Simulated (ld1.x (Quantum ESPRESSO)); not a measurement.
## Scattering properties, PAW potential for californium

ld1.x (Quantum ESPRESSO) 7.5 input, shortened:

```
&input
   title='Cf', zed=98., rel=0, dft='BP', iswitch=3,
   config='[Rn] 5f10 6d0 7s1.5 7p0'
 /
 &inputp
   pseudotype=3, lpaw=.true., tm=.true., lloc=-2, rcloc=2.05,
   nlcc=.false.,
   which_augfun='BESSEL', rmatch_augfun=1.00
 /
8
6S  1  0   2.00   0.00  2.35  2.80  0.0
7S  2  0   1.50   0.00  2.35  2.80  0.0
6P  2  1   6.00   0.00  2.80  3.40  0.0
7P  3  1   0.00   0.00  2.80  3.40  0.0
5D  3  2  10.00   0.00  1.15  1.60  0.0
6D  4  2   0.00   0.00  1.15  1.60  0.0
5F  4  3  10.00   0.00  1.00  1.25  0.0
5F  4  3   0.00   0.95  1.00  1.25  0.0
 &test
   configts(1)='5d10 5f10 6s2 6p6 6d0 7s1.5 7p0'
 /
```

The phase is arctan(r·u′/u) with u = r·R(r), unwrapped; energies in Ry, scanned from -12 to 5 Ry. A pole is an energy at which the radial function vanishes at the test radius. The pseudo phase is shifted by a multiple of π to meet the all-electron one at the reference energy, and phase errors are pseudo minus all-electron; the curves can meet again beyond the range given. Levels narrower than the energy grid can be missing from the lists of poles. n/a: not evaluated, since a narrow level or a reset projector energy made the automatic matching unsafe.

```csv
channel,radius (bohr),reference energy (Ry),"poles, all-electron","poles, pseudo",unbroken range about the reference energy with phases within 0.05 rad,phase error 1 Ry above the reference energy (rad)
s,3.70,-0.41,"-2.97, 1.06","-2.97, 1.02, 3.64",below 2.0,-0.003
p,3.70,-0.24,"-1.81, 1.81","-2.76, -1.81, 1.76",-2.6 to 3.3,-0.014
d,3.70,-0.37,"-0.02, 3.40","-0.02, 3.70",below 1.1,+0.008
f,3.70,-1.11,1.99,1.99,n/a,n/a
```

The ghost test of this file was not conclusive. Its overlap operator is not positive definite in a basis up to 400 Ry (lowest eigenvalue p -0.22), so the file is unfit for use: the generalised eigenproblem breaks down once the basis is large enough, and its test numbers describe a broken file.

Phases in the p channel:

| E (Ry) | all-electron | pseudo |
| --- | --- | --- |
| -12.00 | 1.491 | 4.632 |
| -11.52 | 1.489 | 4.631 |
| -11.04 | 1.487 | 4.629 |
| -10.56 | 1.485 | 4.627 |
| -10.08 | 1.483 | 4.625 |
| -9.60 | 1.481 | 4.622 |
| -9.12 | 1.478 | 4.620 |
| -8.64 | 1.475 | 4.617 |
| -8.16 | 1.472 | 4.614 |
| -7.68 | 1.469 | 4.611 |
| -7.20 | 1.465 | 4.607 |
| -6.72 | 1.461 | 4.604 |
| -6.24 | 1.456 | 4.599 |
| -5.76 | 1.451 | 4.594 |
| -5.28 | 1.445 | 4.588 |
| -4.80 | 1.438 | 4.582 |
| -4.32 | 1.429 | 4.574 |
| -3.84 | 1.418 | 4.565 |
| -3.36 | 1.404 | 4.556 |
| -2.88 | 1.384 | 4.576 |
| -2.40 | 1.347 | 1.321 |
| -1.92 | 0.623 | 0.581 |
| -1.44 | -1.780 | -1.785 |
| -0.96 | -1.870 | -1.873 |
| -0.48 | -2.035 | -2.036 |
| 0.00 | -2.670 | -2.675 |
| 0.48 | -4.160 | -4.179 |
| 0.96 | -4.533 | -4.545 |
| 1.44 | -4.657 | -4.665 |
| 1.92 | -4.727 | -4.732 |
| 2.40 | -4.784 | -4.783 |
| 2.88 | -4.848 | -4.834 |
| 3.36 | -4.955 | -4.898 |
| 3.84 | -5.272 | -5.003 |
| 4.32 | -6.905 | -5.250 |
| 4.80 | -7.559 | -6.165 |

The calculation behind this took 2.6 s of wall time on one thread (processor not recorded).
